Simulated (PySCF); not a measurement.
Identify the unknown among the candidates.

All candidates are C2H14OSi5.

| technique | computed result |
| --- | --- |
| 1H NMR | chemical shifts (computed TMS as zero) by class: 6.58 (1 H), 6.51 (1 H), 6.13 (1 H), 5.66 (2 H), 4.57 (2 H), 3.58 (6 H), 0.51 (1 H) ppm [GIAO PBE0/pcSseg-1] |
| NMR, other nuclei | isotropic shieldings of nuclei other than C and H, by class: 330 (1 O), 364 (1 Si), 416 (1 Si), 463 (2 Si), 499 (1 Si) ppm [GIAO PBE0/pcSseg-1] |
| 13C NMR | chemical shifts (computed TMS as zero) by class: 144.2 (1 C), 139.0 (1 C) ppm [GIAO PBE0/pcSseg-1] |
| Dipole | 1.85 D [PBE0/pcSseg-1] |
| Rotational structure | rotational constants A, B, C: 0.800, 0.598, 0.514 GHz [GFN2-xTB] |

The electronic properties come from PySCF, for the isolated species, density fitting. Levels stand in brackets. One conformer (not necessarily the lowest) at the GFN2-xTB geometry, without solvent, vibrations or thermal averaging. NMR values are class means; diastereotopic atoms form classes of their own.

Problem. Which candidate is it?
A. `COC[SiH]1[SiH2][SiH2][SiH2][SiH2]1`
B. `C=C[SiH2][Si]([SiH3])([SiH3])[SiH2]O`
C. `[SiH3][Si]1([SiH3])[SiH2]CCO[SiH2]1`
D. `OCC[SiH]1[SiH2][SiH2][SiH2][SiH2]1`
E. `C[Si@@H]1[Si@@H](C)[SiH2][Si@@H]1O[SiH3]`

Solution. B. It is `C=C[SiH2][Si]([SiH3])([SiH3])[SiH2]O`. Numbering: `[CH2:1]=[CH:2][SiH2:3][Si:4]([SiH3:5])([SiH3:6])[SiH2:7][OH:8]`. Its formula, C2H14OSi5, gives 1 degree of unsaturation: 0 rings and 1 π bond in the structure found. 2 carbons fall into 2 classes; from least to most shielded: terminal =CH2 carbon [C1] (144.2 ppm), alkene CH carbon [C2] (139.0 ppm). Hydrogen classes from least to most shielded: 1 H on an alkene CH carbon, C2 (6.58 ppm), 1 H on a terminal =CH2 carbon, C1 (6.51 ppm), 1 H on a terminal =CH2 carbon, C1 (6.13 ppm), 2 H on an oxygen-bound silicon, Si7 (5.66 ppm), 2 H on an SiH2 silicon, Si3 (4.57 ppm), 6 H on 2 SiH3 silicons, Si5/Si6 (3.58 ppm), 1 H on a silanol oxygen, O8 (0.51 ppm). The other shieldings belong to: 330 ppm, silanol oxygen [O8]; 364 ppm, oxygen-bound silicon [Si7]; 416 ppm, SiH2 silicon [Si3]; 463 ppm, SiH3 silicon [Si5/Si6]; 499 ppm, four-coordinate silicon [Si4]. The optimised geometry has point group C1 and is an asymmetric top.

The others, at the same levels:
- `COC[SiH]1[SiH2][SiH2][SiH2][SiH2]1` fails: its computed 13C shifts are 68.4 (1 C), 63.5 (1 C) ppm, 1H shifts are 4.28 (1 H), 3.59 (2 H), 3.54 (2 H), 3.43 (2 H), 3.42 (2 H), 3.35 (2 H), 3.28 (3 H) ppm and rotational constant A is 0.840 GHz (against 0.800 GHz).
- `[SiH3][Si]1([SiH3])[SiH2]CCO[SiH2]1` fails: its computed 13C shifts are 66.4 (1 C), 13.3 (1 C) ppm, 1H shifts are 5.59 (2 H), 4.26 (2 H), 4.13 (2 H), 3.64 (6 H), 0.98 (2 H) ppm and rotational constant A is 0.984 GHz (against 0.800 GHz).
- `C[Si@@H]1[Si@@H](C)[SiH2][Si@@H]1O[SiH3]` fails: its computed 13C shifts are -5.7 (1 C), -6.5 (1 C) ppm, 1H shifts are 6.66 (1 H), 5.03 (3 H), 4.75 (1 H), 4.70 (1 H), 4.32 (1 H), 3.93 (1 H), 0.54 (3 H), 0.32 (3 H) ppm and rotational constant A is 1.210 GHz (against 0.800 GHz).
- `OCC[SiH]1[SiH2][SiH2][SiH2][SiH2]1` fails: its computed 13C shifts are 66.8 (1 C), 22.6 (1 C) ppm, 1H shifts are 4.29 (1 H), 3.81 (2 H), 3.55 (2 H), 3.55 (2 H), 3.47 (2 H), 3.40 (2 H), 1.21 (2 H), 0.10 (1 H) ppm and rotational constant A is 0.964 GHz (against 0.800 GHz).

Each candidate is one conformer, not necessarily the lowest. The conformers computed, where there is a choice (atom-mapped SMILES and torsion angles):
- `[CH2:1]=[CH:2][SiH2:3][Si:4]([SiH3:5])([SiH3:6])[SiH2:7][OH:8]`: C1–C2–Si3–Si4 88°, C2–Si3–Si4–Si5 -65°, Si3–Si4–Si7–O8 59°, H–O8–Si7–Si4 179°
- `[CH3:1][Si@@H:2]1[Si@@H:3]([CH3:4])[SiH2:5][Si@@H:6]1[O:7][SiH3:8]`: Si5–Si6–O7–Si8 -47°

The conformers of `COC[SiH]1[SiH2][SiH2][SiH2][SiH2]1`, `[SiH3][Si]1([SiH3])[SiH2]CCO[SiH2]1` and `OCC[SiH]1[SiH2][SiH2][SiH2][SiH2]1` aren't listed.

Time and hardware: 5 timed runs behind this (PBE0/pcSseg-1 NMR shielding; inputs of 22 atoms) took 62 s to 3 min of wall time each (median 82 s), on one thread of Intel Xeon or Intel Xeon at 2.5 GHz. The hosts were shared with other jobs.
